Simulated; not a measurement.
Gas-phase electronic energies from the program, PBE0-D4/def2-TZVP geometries. CCSD(T)/CBS is the MP2 limit (def2-TZVPP, def2-QZVPP) plus CCSD(T) − MP2 in def2-TZVPP, frozen cores. This one scheme is used for every species. Functionals use def2-TZVPP. B3LYP here is the variant with VWN-RPA as its local correlation; programs differ in this. One conformer a species, not always the lowest.

`O[Si](O)(O)S` + `CCO` → `CCO[Si](O)(O)O` + H₂S  (ligand exchange at the Si–S bond)

`O[Si](O)(O)S`:

Z-matrix (Å, degrees):
```
Si
O 1 1.630
O 1 1.634 2 106.4
O 1 1.629 2 106.0 3 -123.6
S 1 2.124 2 115.9 3 117.7
H 2 0.958 1 117.4 3 -47.6
H 3 0.959 1 117.3 2 175.3
H 4 0.960 1 116.0 2 30.2
H 5 1.343 1 93.7 2 78.4
```

`CCO`:

```xyz
9

C    -0.485    0.543   -0.551
C     0.620   -0.227    0.139
O     0.263   -0.652    1.439
H    -0.157    0.898   -1.531
H    -0.785    1.406    0.048
H    -1.367   -0.087   -0.706
H     1.498    0.408    0.271
H     0.929   -1.081   -0.479
H    -0.517   -1.208    1.370
```

`CCO[Si](O)(O)O`:

Cartesian coordinates in Å:
```
C 2.138 -0.433 -0.363
C 1.009 0.424 -0.883
O -0.234 -0.254 -0.779
Si -1.325 0.002 0.396
O -0.508 0.019 1.810
O -2.115 1.429 0.323
O -2.449 -1.170 0.250
H 1.998 -0.646 0.698
H 2.180 -1.380 -0.906
H 3.094 0.080 -0.491
H 0.973 1.376 -0.340
H 1.158 0.658 -1.941
H -0.944 0.444 2.549
H -2.840 1.484 -0.303
H -2.134 -2.033 -0.020
```

H₂S:

Cartesian coordinates in Å:
```
S 0.610 0.104 -0.018
H -0.424 0.518 -0.764
H -0.186 -0.621 0.782
```

| level | ΔE (kJ/mol) | difference from CCSD(T)/CBS |
| --- | --- | --- |
| PBE0-D4 | -47.8 | 10.8 |
| B3LYP-D4 | -59.9 | -1.3 |
| B2PLYP | -58.6 | 0.0 |
| r2SCAN | -52.8 | 5.8 |
| B3LYP | -56.3 | 2.3 |
| HF/def2-TZVPP | -71.5 | -12.9 |
| MP2/def2-TZVPP | -58.2 | 0.4 |
| SCS-MP2/def2-TZVPP | -62.0 | -3.4 |
| SCS-MP2/def2-QZVPP | -60.3 | -1.7 |
| HF/CBS(def2) | -73.2 | -14.6 |
| CCSD(T)/CBS | -58.6 | 0 |

Largest T1 diagnostic among the species: 0.011.

In def2-TZVPP, CCSD(T) changes the Hartree–Fock value by +9.4 kJ/mol (the triples alone add +2.4 kJ/mol) and MP2 changes it by +13.3 kJ/mol. The D4 term adds −3.6 kJ/mol with B3LYP and −2.6 kJ/mol with PBE0; it sums over pairs of atoms, weighted by their polarisabilities, and B3LYP, whose exchange is more repulsive, gets the larger term. From PBE to PBE0 (25 % exact exchange), in def2-TZVPP and without D4, ΔE moves by −5.5 kJ/mol.

CCSD(T)/CBS has its own doubt, a few kJ/mol and more with outer-core shells, so smaller differences from it don't rank the levels.

Wall-clock times of runs on species here (3 to 15 atoms): PBE0-D4/def2-TZVPP single point (4 runs), 0.25 to 4.2 s each on 2 to 4 threads, plus one NVIDIA H100 GPU for one of the runs; B3LYP-D4/def2-TZVPP single point (4 runs), 0.25 to 6.5 s each on 2 to 4 threads, plus one NVIDIA H100 GPU for one of the runs; CCSD(T)/def2-QZVPP single point, 8 s on 2 threads; CCSD(T)/def2-TZVPP single point (4 runs), 0.3 s to 3.1 min each on 2 to 4 threads, plus one NVIDIA H100 GPU for one of the runs; PBE0-D4/def2-TZVP relaxation (4 runs), 0.6 to 58 s each on 2 to 4 threads, plus one NVIDIA H100 GPU for one of the runs; PBE0-D4/def2-TZVP vibrational analysis (3 runs), 2.9 s to 3.1 min each on 2 to 4 threads. The processor was AMD EPYC 7R13 (where recorded). Some hosts and some GPUs were shared, and the program was a development build.
